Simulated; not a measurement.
Reactions of C$_{2}$H$_{9}$BOSi, SMILES `CBC[SiH2]O`.

Isolated molecules relaxed with PBE0-D4/def2-TZVP; ΔE leaves out vibrations. CCSD(T)/CBS adds triple-zeta CCSD(T) − MP2 to the extrapolated MP2 energy (def2 sets, frozen cores). This one scheme is used for every species. Functionals use def2-TZVPP. def2 core potentials past Kr. For I outer-core shells are correlated without core-valence functions, which leaves a few kJ/mol of doubt a bond. One conformer a species, not always the lowest.

| reaction | CCSD(T)/CBS(def2) (kJ/mol) |
| --- | --- |
| `CBC[SiH2]O` + `C=C(S)I` → `C=C(I)BC` + `O[SiH2]CS` | -8 |
| `CBC[SiH2]O` → `CBCO` + `[SiH2]` | ? |
| `CBC[SiH2]O` + `O=CSS` → `O[SiH2]CBS` + `CSC=O` | -88 |
| `CBC[SiH2]O` + `[AlH2][SiH3]` → `CB[SiH2][AlH2]` + `C[SiH2]O` | ? |
| `CBC[SiH2]O` + `CC(N)=S` → `CC(=S)[SiH2]O` + `CBCN` | 114 |
| `CBC[SiH2]O` → `BO[SiH](C)C` | -120 |
| `CBC[SiH2]O` + `C[SiH](O)F` → `C[SiH](F)O[SiH2]O` + `CBC` | -114 |
| `CBC[SiH2]O` + H₂ → `BC[SiH2]O` + CH₄ | -15 |
| `CBC[SiH2]O` → `BC(O)[SiH2]C` | ? |
| `CBC[SiH2]O` + H₂S → `O[SiH2]CBS` + CH₄ | -93 |

Fill in the missing values. (Best estimate.)

Computed: `CBC[SiH2]O` → `CBCO` + `[SiH2]`: +444.4 kJ/mol; `CBC[SiH2]O` + `[AlH2][SiH3]` → `CB[SiH2][AlH2]` + `C[SiH2]O`: +27.7 kJ/mol; `CBC[SiH2]O` → `BC(O)[SiH2]C`: +215.0 kJ/mol.

Largest T1 diagnostic: 0.017, for `O=CSS`.

Wall-clock times of runs on species here (2 to 14 atoms): PBE0-D4/def2-TZVPP single point (24 runs), 0.05 to 5.5 s each on 2 to 4 threads, plus one NVIDIA H100 GPU for one of the runs; PBE0-D4/def2-TZVP vibrational analysis (19 runs), 0.15 s to 4.4 min each on 2 to 4 threads. They ran on various AMD EPYC, Arm Neoverse and Intel Xeon processors (where recorded). Some hosts and some GPUs were shared with other jobs. The program was a development build.
